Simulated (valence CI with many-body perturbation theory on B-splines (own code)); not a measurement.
**E1 transitions of Es³⁴⁺**

Calculated by valence CI with perturbative core correlation (CI+MBPT): five valence electrons over a frozen Dirac-Fock core [Kr] 4d10 4f14, radial functions for each j: 9 s, 9 p, 8 d, 6 f, 3 g, 1 h, with the one-electron correlation potential Σ1, the two-electron term Σ2, the three-electron term Σ3, Breit, model QED; selected CI, second order for the rest (own B-spline code, finite nucleus).

The last digits are not significant, and no measured levels were compared; by estimate large intervals hold to a few tenths of a per cent, small ones and those within an open d or f shell to about a per cent. The list stops below the first excitations out of the core.

Lines 1 to 22 of 22 in falling wavelength, among levels below 232.59 eV, chosen from the strongest by gf and those to the six lowest levels. Wavelengths and rates use the calculated energies. Electric multipoles are in the length gauge, E1 and E2 with the static RPA response of the core. Weak lines are less certain than strong ones. Lines between different terms over intervals too small for the method are left out, as are lines whose strength nearly cancels. The highest levels of a list are the least certain.

Levels are named by their leading jj configuration (3d3/2^4 stands for four electrons in 3d with j = 3/2), which in mixed levels can hold well under half, so a name can repeat and another be missing.

```csv
λ vac (Å),Upper,Lower,A (s⁻¹),log gf,Branch %
1530,(5s^2 5p1/2^2 5d3/2) J=3/2,(5s^2 5p1/2 5p3/2^2) J=1/2,5.00e+03,-5.15,0.0
956.2,(5s^2 5p1/2^2 5d3/2) J=3/2,(5s^2 5p1/2 5p3/2^2) J=5/2,4.12e+05,-3.65,0.0
742.9,(5s^2 5p1/2^2 5d3/2) J=3/2,(5s^2 5p1/2 5p3/2^2) J=3/2,1.80e+04,-5.23,0.0
486.2,(5s^2 5p3/2^3) J=3/2,(5s 5p1/2^2 5p3/2^2) J=3/2,5.12e+06,-3.14,13.4
468.7,(5s^2 5p3/2^3) J=3/2,(5s 5p1/2^2 5p3/2^2) J=1/2,1.61e+06,-3.67,4.2
337.0,(5s^2 5p3/2^3) J=3/2,(5s 5p1/2^2 5p3/2^2) J=5/2,2.43e+06,-3.78,6.4
327.5,(5s^2 5p1/2^2 5d5/2) J=5/2,(5s^2 5p1/2 5p3/2^2) J=5/2,1.09e+07,-2.98,0.0
298.2,(5s^2 5p1/2^2 5d5/2) J=5/2,(5s^2 5p1/2 5p3/2^2) J=3/2,9.86e+06,-3.10,0.0
159.8,(5s^2 5p3/2^3) J=3/2,(5s^2 5p1/2^2 5d5/2) J=5/2,7.52e+05,-4.94,2.0
157.7,(5s 5p1/2^2 5p3/2^2) J=5/2,(5s^2 5p1/2 5p3/2^2) J=5/2,9.99e+09,-0.65,4.0
150.5,(5s 5p1/2^2 5p3/2^2) J=5/2,(5s^2 5p1/2 5p3/2^2) J=3/2,1.40e+10,-0.55,5.5
147.4,(5s 5p1/2^2 5p3/2^2) J=1/2,(5s^2 5p1/2 5p3/2^2) J=1/2,3.12e+10,-0.69,6.5
145.7,(5s 5p1/2^2 5p3/2^2) J=3/2,(5s^2 5p1/2 5p3/2^2) J=1/2,1.45e+07,-3.73,0.0
137.9,(5s 5p1/2^2 5p3/2^2) J=3/2,(5s^2 5p1/2 5p3/2^2) J=5/2,3.73e+10,-0.37,3.8
133.7,(5s 5p1/2^2 5p3/2^2) J=1/2,(5s^2 5p1/2 5p3/2^2) J=3/2,1.08e+08,-3.24,0.0
132.4,(5s 5p1/2^2 5p3/2^2) J=3/2,(5s^2 5p1/2 5p3/2^2) J=3/2,1.17e+10,-0.91,1.2
121.0,(5s^2 5p3/2^3) J=3/2,(5s^2 5p1/2^2 5d3/2) J=3/2,2.11e+06,-4.73,5.5
97.99,(5s^2 5p1/2^2 5d3/2) J=3/2,(5s^2 5p1/2^2 5p3/2) J=3/2,2.93e+10,-0.77,100.0
81.88,(5s^2 5p1/2^2 5d5/2) J=5/2,(5s^2 5p1/2^2 5p3/2) J=3/2,3.40e+11,0.31,100.0
64.50,(5s 5p1/2^2 5p3/2^2) J=5/2,(5s^2 5p1/2^2 5p3/2) J=3/2,2.28e+11,-0.07,90.5
61.21,(5s 5p1/2^2 5p3/2^2) J=1/2,(5s^2 5p1/2^2 5p3/2) J=3/2,4.51e+11,-0.30,93.5
60.93,(5s 5p1/2^2 5p3/2^2) J=3/2,(5s^2 5p1/2^2 5p3/2) J=3/2,9.31e+11,0.32,95.0
```

Task: How does gf follow from A for the line at 150.5 Å?

Result: gf = 1.4992 × (2J+1)_upper × A / σ², with σ = 664348 cm⁻¹ and 2J+1 = 6: gf = 0.285.

Time and hardware: the run behind this needed 2.8 min (wall time) on one thread of Arm Neoverse V1. The host was shared, so the time is rough.
